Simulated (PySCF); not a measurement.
NICS in isomers of C6H8ClNSi.

Definitions: NICS(0) = −σiso at the ring centroid; NICS(1) = −σiso and NICS(1)zz = −σzz at ±1 Å along the ring normal z. Level: GIAO PBE0/pcSseg-1 (PySCF, non-relativistic, gas phase) on the GFN2-xTB geometries, one conformer each. Atom numbers follow the mapped SMILES.

Question: Order these rings by mean NICS(1)zz, lowest (most negative) first (ppm).
A. ring C4–C5–C6–C7–C8–N9 in `[Cl:1][CH2:2][SiH2:3][c:4]1[cH:5][cH:6][cH:7][cH:8][n:9]1`
B. ring C4–C5–C6 in `[N:1]#[C:2][CH2:3][C@@H:4]1[CH:5]=[C:6]1[SiH2:7][CH2:8][Cl:9]`
C. ring C3–C4–C5–Si6–C7 in `[N:1]#[C:2][C@H:3]1[CH2:4][CH2:5][SiH2:6]/[C:7]1=[CH:8]/[Cl:9]`
D. ring C3–C4–C5–C6–C8–N9 in `[CH3:1][SiH2:2][c:3]1[cH:4][cH:5][c:6]([Cl:7])[cH:8][n:9]1`

Answer: A (-28.2), D (-26.6), B (-17.1), C (-2.2).

```
                   SMILES                                                    ring  NICS(0)  NICS(1)  NICS(1)zz  HOMA  rms pucker (Å)  ring atoms with four or more neighbours
        ClC[SiH2]c1ccccn1       6-membered ring with N; formal bonds all aromatic     -6.7    -11.2      -28.2  1.00            0.00                                        0
      C[SiH2]c1ccc(Cl)cn1       6-membered ring with N; formal bonds all aromatic     -7.1    -10.9      -26.6  0.99            0.00                                        0
 N#CC[C@@H]1C=C1[SiH2]CCl  3-membered carbocycle; formal bonds 1 double, 2 single    -29.2     -8.0      -17.1     –            0.00                                        1
N#C[C@H]1CC[SiH2]/C1=C/Cl        5-membered ring with Si; formal bonds all single     -3.4     -3.5       -2.2     –            0.18                                        4
```

NICS(0) gives another order. The isotropic NICS(1) gives the same order. HOMA uses Krygowski's 1993 parameters; it is left out where a ring has a four-coordinate atom, a triple bond, no multiple bond or a kind of bond without parameters. NICS(1) and NICS(1)zz are means over the two faces.

Cost: 4 timed runs behind this (PBE0/pcSseg-1 NMR shielding; inputs of 17 atoms) took 63 to 77 s of wall time each, on one thread of Arm Neoverse N1 or Intel Xeon at 2.5 GHz. The hosts were shared, so the times are rough.
